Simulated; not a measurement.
Species: Sn I. Configuration: [Kr] 4d10 5s2 5p2 (the NIST ground configuration). All-electron calculation, scalar-relativistic Kohn-Sham, BP86, spin-polarised, spherical densities, finite nucleus; open shells are filled with parallel spins first (spin-orbit coupling, left out, can overturn this in heavy ions); Fermi nuclear charge, rms radius 4.6519 fm. Program: a radial shooting solver on a logarithmic mesh with Libxc functionals.

Normalised radial functions P(r) = r R(r), r in bohr:

```
   r/bohr * 4p up, o 4d down, + 5s up (the largest magnitude, 1.22, reaches the edge; | marks zero, & curves that meet)
 0.004409                             &+
 0.005132                             &+
 0.005927                             & +
   0.0069                             o*+
 0.007969                             o*+
 0.009277                             o*+
  0.01071                             o*+
  0.01247                             o &
   0.0144                             o &
  0.01677                             o +*
  0.01937                             o +*
  0.02255                             o + *
  0.02625                             o+   *
  0.03031                             |&    *
  0.03529                             +o     *
  0.04075                            +|o      *
  0.04744                            +| o      *
  0.05479                           + | o       *
  0.06379                          +  |  o      *
  0.07367                          +  |   o    *
  0.08576                          +  |    o  *
  0.09904                          +  |     &
   0.1153                           + |  *    o
   0.1332                            &|         o
    0.155                        *    |+         o
    0.179                   *         |  +        o
   0.2084                *            |   +       o
   0.2407              *              |    +     o
   0.2802               *             |    +   o
   0.3236                   *         |  +  o
   0.3767                         *   |&
   0.4351                         o + |   *
   0.5065                   o    +    |            *
   0.5897             o        +      |                    *
    0.681         o           +       |                        *
   0.7928       o               +     |                          *
   0.9156      o                    + |                        *
    1.066       o                     |  +                 *
    1.231          o                  |      +        *
    1.433              o              |          *+
    1.655                 o           |      *       +
    1.927                    o        |   *           +
    2.225                       o     | *             +
     2.59                         o   |*            +
    2.992                           o *           +
    3.483                            o*        +
    4.022                             &     +
    4.682                             &   +
    5.407                             & +
    6.295                             &+
     7.27                             &
    8.464                             &
    9.775                             &
    11.38                             &
```

4p up: eigenvalue -89.643 eV, 2 radial nodes at r = 0.129, 0.406 bohr, <r> = 0.886 bohr, 90 % of the charge inside 1.30 bohr. 4d down: eigenvalue -25.675 eV, 1 radial node at r = 0.388 bohr, <r> = 1.10 bohr, 90 % of the charge inside 1.71 bohr. 5s up: eigenvalue -11.092 eV, 4 radial nodes at r = 0.0363, 0.144, 0.389, 0.985 bohr, <r> = 2.40 bohr, 90 % of the charge inside 3.57 bohr.

The run behind this took 0.31 s (wall time) on one thread (processor not recorded).
